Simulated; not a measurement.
Cf37+, 61 electrons, occupied as [Kr] 4d10 4f14 5s1 (the NIST ground configuration).

Calculated with a radial shooting solver on a logarithmic mesh with Libxc functionals: non-relativistic Kohn-Sham, TPSS, spin-polarised, spherical densities, point nucleus; open shells are filled with parallel spins first (spin-orbit coupling, left out, can overturn this in heavy ions); meta-GGA in the generalised Kohn-Sham scheme; relativity is left out, which matters for an element this heavy.

Energy parts (Ry):
| part | energy |
|---|---|
| total | -58316.8758 |
| kinetic | 58309.1096 |
| electron-nucleus | -132672.6962 |
| Hartree | 16916.0098 |
| exchange-correlation | -869.2989 |

Orbitals (lengths in bohr, moments of r in powers of bohr; r(max) is where P^2 peaks):
orbital  occ.  eigenvalue (Ry)   r(max)  <1/r>      <r>
1s up       1        -8513.229  0.01024  97.46  0.01542
1s down     1        -8513.200  0.01024  97.46  0.01542
2s up       1        -1568.200  0.05529  23.18  0.06436
2s down     1        -1568.180  0.05529  23.18  0.06436
2p up       3        -1523.187  0.04277  23.23  0.05423
2p down     3        -1523.167  0.04277  23.23  0.05423
3s up       1        -466.9076   0.1486  9.203   0.1591
3s down     1        -466.8884   0.1486  9.203   0.1591
3p up       3        -444.6786   0.1391  9.169   0.1506
3p down     3        -444.6584   0.1391  9.169   0.1506
3d up       5        -403.4029   0.1081  9.126   0.1301
3d down     5        -403.3843   0.1081  9.126   0.1301
4s up       1        -181.9412   0.3194  4.282   0.3314
4s down     1        -181.8916   0.3194  4.284   0.3313
4p up       3        -171.3687   0.3152  4.214   0.3291
4p down     3        -171.3173   0.3152  4.216   0.3289
4d up       5        -151.7135   0.3011  4.086   0.3211
4d down     5        -151.6618   0.3011  4.088   0.3209
4f up       7        -124.5179   0.2503  3.895   0.2995
4f down     7        -124.4708   0.2502  3.897   0.2993
5s up       1        -94.93618   0.6067  2.308   0.6041
5s down     0        -94.66053   0.6069  2.307   0.6041

The highest occupied level is 5s up at -1291.7 eV. For comparison, the ionisation energy in NIST's Atomic Spectra Database is 1470 eV (theoretical). In exact Kohn-Sham theory the highest level is minus the ionisation energy, but local and semilocal functionals leave it too shallow, through self-interaction and a potential that decays too fast; potentials with the right tail come closer. The spin density at the nucleus is 799.5 e/bohr^3 (1s 1.9, 2s 0.8, 3s 0.5, 4s -1.0, 5s 797.3). The electron density at the nucleus is 6.807e+05 e/bohr^3. Spin moment in Bohr magnetons: 1. Virial ratio -V/T = 2.00013. The density falls to 0.001 e/bohr^3 at r = 1.22 bohr.

The run behind this took 0.18 s on one thread (processor not recorded).
